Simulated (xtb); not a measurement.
xtb input (GFN2-xTB):

```bash
xtb mol.xyz --gfn 2 --ohess tight --chrg -1 --uhf 1
```
mol.xyz:
```
2

Cl     0.05882299    -0.02364695    -1.24999650
Cl    -0.05583679     0.08650425     1.26399958
```

Output:

```
-----------------------------------------------------------
     |                   =====================                   |
     |                           x T B                           |
     |                   =====================                   |
     |                         S. Grimme                         |
     |          Mulliken Center for Theoretical Chemistry        |
     |                    University of Bonn                     |
      -----------------------------------------------------------

   xtb is free software: you can redistribute it and/or modify it under
   the terms of the GNU Lesser General Public License as published by
   the Free Software Foundation, either version 3 of the License, or
   (at your option) any later version.

   xtb is distributed in the hope that it will be useful,
   but WITHOUT ANY WARRANTY; without even the implied warranty of
   MERCHANTABILITY or FITNESS FOR A PARTICULAR PURPOSE.  See the
   GNU Lesser General Public License for more details.

   Cite this work as:
   * C. Bannwarth, E. Caldeweyher, S. Ehlert, A. Hansen, P. Pracht,
     J. Seibert, S. Spicher, S. Grimme, WIREs Comput. Mol. Sci., 2020, 11,
     e01493. DOI: 10.1002/wcms.1493

   for GFN2-xTB:
   * C. Bannwarth, S. Ehlert and S. Grimme., J. Chem. Theory Comput., 2019,
     15, 1652-1671. DOI: 10.1021/acs.jctc.8b01176
   for GFN1-xTB:
   * S. Grimme, C. Bannwarth, P. Shushkov, J. Chem. Theory Comput., 2017,
     13, 1989-2009. DOI: 10.1021/acs.jctc.7b00118
   for GFN0-xTB:
   * P. Pracht, E. Caldeweyher, S. Ehlert, S. Grimme, ChemRxiv, 2019, preprint.
     DOI: 10.26434/chemrxiv.8326202.v1
   for GFN-FF:
   * S. Spicher and S. Grimme, Angew. Chem. Int. Ed., 2020, 59, 15665-15673.
     DOI: 10.1002/anie.202004239

   for ALPB and GBSA implicit solvation:
   * S. Ehlert, M. Stahn, S. Spicher, S. Grimme, J. Chem. Theory Comput.,
     2021, 17, 4250-4261. DOI: 10.1021/acs.jctc.1c00471

   for ddCOSMO and CPCM-X implicit solvation:
   * M. Stahn, S. Ehlert, S. Grimme, J. Phys. Chem. A,
     2023, XX, XXXX-XXXX. DOI: 10.1021/acs.jpca.3c04382

   for DFT-D4:
   * E. Caldeweyher, C. Bannwarth and S. Grimme, J. Chem. Phys., 2017,
     147, 034112. DOI: 10.1063/1.4993215
   * E. Caldeweyher, S. Ehlert, A. Hansen, H. Neugebauer, S. Spicher,
     C. Bannwarth and S. Grimme, J. Chem. Phys., 2019, 150, 154122.
     DOI: 10.1063/1.5090222
   * E. Caldeweyher, J.-M. Mewes, S. Ehlert and S. Grimme, Phys. Chem. Chem. Phys.
     2020, 22, 8499-8512. DOI: 10.1039/D0CP00502A

   for sTDA-xTB:
   * S. Grimme and C. Bannwarth, J. Chem. Phys., 2016, 145, 054103.
     DOI: 10.1063/1.4959605

   in the mass-spec context:
   * V. Asgeirsson, C. Bauer and S. Grimme, Chem. Sci., 2017, 8, 4879.
[...]

 ---------------------------------------------------------------------------
     #   Z sym  total        # sym  WBO       # sym  WBO       # sym  WBO
 ---------------------------------------------------------------------------
     1  17 Cl   0.509 --     2 Cl   0.509
     2  17 Cl   0.509 --     1 Cl   0.509
 ---------------------------------------------------------------------------

Topologies differ in total number of bonds
Writing topology from bond orders to xtbtopo.mol
Molecule has the following symmetry elements: (i) (Cinf) (C2) 2*(sigma)
It seems to be the Dinfh point group

molecular dipole:
                 x           y           z       tot (Debye)
 q only:       -0.003      -0.059      -0.013
   full:       -0.003      -0.059      -0.013       0.155
molecular quadrupole (traceless):
                xx          xy          yy          xz          yz          zz
 q only:        2.928       0.017       2.924       0.401      -0.387      -5.852
  q+dip:        3.982       0.024       3.979       0.546      -0.526      -7.961
   full:        3.533       0.021       3.529       0.484      -0.466      -7.061

           -------------------------------------------------
          |                Geometry Summary                 |
           -------------------------------------------------

      molecular mass/u    :       70.9058752
   center of mass at/Å    :        0.0014933       0.0314287       0.0070015
  moments of inertia/u·Å² :        0.1397148E-15   0.1169303E+03   0.1169303E+03
rotational constants/cm⁻¹ :        0.1206575E+18   0.1441682E+00   0.1441682E+00

           -------------------------------------------------
          |               Frequency Printout                |
           -------------------------------------------------
 vibrational frequencies (cm⁻¹)
eigval :        0.00     0.00     0.00     0.00     0.00   246.99
 reduced masses (amu)
   1: 35.45   2: 35.45   3: 35.45   4: 35.45   5: 35.45   6: 35.45
 IR intensities (km·mol⁻¹)
   1: 13.75   2: 13.75   3: 13.75   4:  0.00   5:  0.00   6:  0.00
 Raman intensities (Ä⁴*amu⁻¹)
   1:  0.00   2:  0.00   3:  0.00   4:  0.00   5:  0.00   6:  0.00
 output can be read by thermo (or use thermo option).
 writing <g98.out> molden fake output.
 recommended (thermochemical) frequency scaling factor: 1.0
           -------------------------------------------------
          |             Thermodynamic Functions             |
           -------------------------------------------------

din symmetry found (for desy threshold:  0.10E+00) used in thermo

          ...................................................
          :                      SETUP                      :
          :.................................................:
          :  # frequencies                           1      :
          :  # imaginary freq.                       0      :
          :  linear?                              true      :
          :  only rotor calc.                    false      :
          :  symmetry                              din      :
          :  rotational number                       2      :
          :  scaling factor                  1.0000000      :
          :  rotor cutoff                   50.0000000 cm⁻¹ :
          :  imag. cutoff                  -20.0000000 cm⁻¹ :
          :.................................................:

    mode    ω/cm⁻¹     T·S(HO)/kcal·mol⁻¹    T·S(FR)/kcal·mol⁻¹   T·S(vib)
   ------------------------------------------------------------------------
       1    246.99    -0.52234 ( 99.83%)    -0.58309 (  0.17%)    -0.52244
   ------------------------------------------------------------------------

   temp. (K)  partition function   enthalpy   heat capacity  entropy
                                   cal/mol     cal/K/mol   cal/K/mol   J/K/mol
 298.15  VIB   1.44                  307.934      1.767      1.752
         ROT   719.                  592.502      1.987     15.058
         INT  0.103E+04              900.435      3.754     16.811
         TR   0.578E+27             1481.254      4.968     38.676
         TOT                        2381.6891     8.7219    55.4862   232.1544

       T/K    H(0)-H(T)+PV         H(T)/Eh          T*S/Eh         G(T)/Eh
   ------------------------------------------------------------------------
    298.15    0.379546E-02    0.435816E-02    0.263633E-01   -0.220051E-01
   ------------------------------------------------------------------------

         :::::::::::::::::::::::::::::::::::::::::::::::::::::
         ::                  THERMODYNAMIC                  ::
         :::::::::::::::::::::::::::::::::::::::::::::::::::::
Note: The following floating-point exceptions are signalling: IEEE_UNDERFLOW_FLAG IEEE_DENORMAL
normal termination of xtb
         :: total free energy          -9.345118435113 Eh   ::
         ::.................................................::
         :: total energy               -9.323113289132 Eh   ::
         :: zero point energy           0.000562695977 Eh   ::
         :: G(RRHO) w/o ZPVE           -0.022567841959 Eh   ::
         :: G(RRHO) contrib.           -0.022005145981 Eh   ::
         :::::::::::::::::::::::::::::::::::::::::::::::::::::

optimized geometry written to: xtbopt.xyz

           -------------------------------------------------
          | TOTAL ENERGY               -9.323113289132 Eh   |
          | TOTAL ENTHALPY             -9.318755130037 Eh   |
          | TOTAL FREE ENERGY          -9.345118435113 Eh   |
          | GRADIENT NORM               0.000000476820 Eh/α |
          | HOMO-LUMO GAP              11.630809531376 eV   |
           -------------------------------------------------

------------------------------------------------------------------------
------------------------------------------------------------------------
 total:
 SCF:
 ANC optimizer:
 analytical hessian:
```
